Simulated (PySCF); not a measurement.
The aim was a calculation of N (SMILES [N+]), charge +1, triplet with PySCF with PBE0/def2-SVP.

Input for PySCF:
```python
from pyscf import gto, scf, dft

mol = gto.Mole()
mol.atom = '''
    N     0.00000000    0.00000000    0.00000000
'''
mol.basis = 'def2-svp'
mol.charge = 1
mol.spin = 2
mol.verbose = 3
mol.build()

mf = dft.UKS(mol)
mf.xc = '0.25*HF + PBE, PBE'
mf.kernel()
```

What the program printed (banner, timings and long lists left out):

```
converged SCF energy = -55.4824122310651  <S^2> = 2.0037909  2S+1 = 3.0025262
```

Question: Why isn't this the intended calculation, and what should change?

Answer: The exchange weights add up to more than one. The run ends without an error, but with the wrong result: -55.48241 Eh against -53.93711 Eh for the correct input (-969.7 kcal/mol). Signs: functional in use 0.25*HF + PBE, PBE in place of pbe0. Mend: '0.25*HF + 0.75*PBE, PBE'.
```diff
 mf = dft.UKS(mol)
-mf.xc = '0.25*HF + PBE, PBE'
+mf.xc = 'pbe0'
 mf.kernel()
```
